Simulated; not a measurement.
Isoelectronic series with 15 electrons, each ion in its NIST ground configuration. All-electron calculation, scalar-relativistic Kohn-Sham, PBE, spin-polarised, spherical densities, finite nucleus; open shells are filled with parallel spins first (spin-orbit coupling, left out, can overturn this in heavy ions); Fermi nuclear charge, rms radius of each element as measured or else 0.836 A^(1/3) + 0.57 fm. Program: a radial shooting solver on a logarithmic mesh with Libxc functionals. Total energies (hartree) and orbital eigenvalues (eV) (* marks an orbital that is empty in some or all of the ions):

ion    configuration  E (hartree)     4s up*     3d up*   3p down*      3p up    3s down
Cl2+    [Ne] 3s2 3p3   -460.09308   -12.9023   -15.0256   -29.1715   -33.0893   -42.3025
Mn10+   [Ne] 3s2 3p3  -1119.40793  -138.2425  -219.6135  -261.4233  -270.0205  -294.5937
As18+   [Ne] 3s2 3p3  -2081.94335  -377.2622  -623.4857  -692.7856  -705.8681  -749.4048
Nb26+   [Ne] 3s2 3p3  -3356.90805  -730.8024  -1223.066  -1323.625  -1341.190  -1410.570
In34+   [Ne] 3s2 3p3  -4957.23675  -1202.374  -2018.558  -2157.406  -2179.496  -2286.574
La42+   [Ne] 3s2 3p3   -6900.1358  -1797.169  -3011.118  -3199.108  -3225.790  -3389.544
Tb50+   [Ne] 3s2 3p3   -9208.0873  -2522.232  -4202.451  -4455.069  -4486.430  -4735.905
Ta58+   [Ne] 3s2 3p3  -11910.3144  -3386.926  -5594.722  -5933.019  -5969.172  -6347.615
Tl66+   [Ne] 3s2 3p3  -15045.4159  -4403.747  -7190.508  -7642.181  -7683.263  -8254.300
Ac74+   [Ne] 3s2 3p3  -18664.4217  -5589.432  -8992.795  -9593.433  -9639.613  -10496.17
Bk82+   [Ne] 3s2 3p3  -22837.3734  -6967.011  -11004.95  -11799.48  -11850.96  -13129.47
Db90+   [Ne] 3s2 3p3  -27662.0782  -8568.726  -13230.73  -14275.09  -14332.15  -16234.48

Run times: 12 timed runs behind this needed 0.15 to 0.17 s of wall time each (median 0.16 s), on one thread (processor not recorded).
